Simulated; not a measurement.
Species: KCl, charge 0, singlet. KCl (SMILES [Cl][K]).
B3LYP-D3(BJ)/def2-TZVP minimum from the program:
```xyz
2

K      0.0000     0.0000    -1.2757
Cl     0.0000     0.0000     1.4258
```
Charge 0, spin multiplicity 1.

Quantity: atomisation energy (electronic, to ground-state atoms), in kcal/mol. Open shells are spin-unrestricted; no spin-orbit coupling. Cores are frozen in correlated methods (noble-gas shells, and filled d and f shells in the p block). No relativity. CBS(X,Y): correlation extrapolated as X^-3, Hartree-Fock from the larger set. A bracket is a step between two methods taken in the basis named. Double hybrids freeze cores in their MP2 part. Where a partner has so few electrons that a lower coupled-cluster level is exact, that level stands in.

CCSD(T)/CBS(def2-TZVPP,def2-QZVPP) + [CCSDT(Q) - CCSD(T)]/def2-QZVPP + [CCSDTQ - CCSDT(Q)]/def2-TZVPP gives 104.4 kcal/mol. The frozen core here includes potassium's 3s and 3p shells, so the K atom has a single correlated electron. The core-valence correlation left out can shift this value by as much as some of the differences between methods, which therefore aren't the functionals' errors.

What does PBE/def2-TZVPD give here, and how do the other levels compare?

PBE gives 98.4 kcal/mol, 6.0 kcal/mol below it. Differences of the others: B3LYP/def2-TZVPD -8.0; PBE0/def2-TZVPD -6.5; wB97M-V/def2-TZVPD -2.0; B2PLYP/def2-TZVPD -6.5; CCSD(T)/CBS(def2-TZVPP,def2-QZVPP) 0.0 kcal/mol.
